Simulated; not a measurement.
No56+, configuration [Kr] 4d10 (the NIST ground configuration). All-electron calculation, scalar-relativistic Kohn-Sham, LB94 model potential, spin-polarised, spherical densities, finite nucleus; Fermi nuclear charge, rms radius 5.9 fm (estimated from 0.836 A^(1/3) + 0.57 fm). Program: a radial shooting solver on a logarithmic mesh with Libxc functionals.

Unscreened Slater integrals over Kohn-Sham orbitals (cm^-1). They are taken over the spin-up orbitals.

integral,value
"F0(4d,4d)",716520
"F2(4d,4d)",363660
"F4(4d,4d)",247730
"F0(4d,4p)",715490
"F2(4d,4p)",364770
"G1(4d,4p)",453710
"G3(4d,4p)",290630
"F0(4d,4s)",739930
"G2(4d,4s)",366680
"F0(4d,3d)",916990
"F2(4d,3d)",274910
"F4(4d,3d)",138830
"G0(4d,3d)",85737
"G2(4d,3d)",110990
"G4(4d,3d)",87947
"F0(4p,4p)",716680
"F2(4p,4p)",371410
"F0(4p,4s)",740510
"G1(4p,4s)",489230
"F0(4p,3d)",907310
"F2(4p,3d)",263040
"G1(4p,3d)",83949
"G3(4p,3d)",85536
"F0(4s,4s)",768330
"F0(4s,3d)",956690
"G2(4s,3d)",96225
"F0(3d,3d)",1655400
"F2(3d,3d)",848160
"F4(3d,3d)",546850

Time and hardware: the calculation behind this needed 0.19 s (wall time) on one thread (processor not recorded).
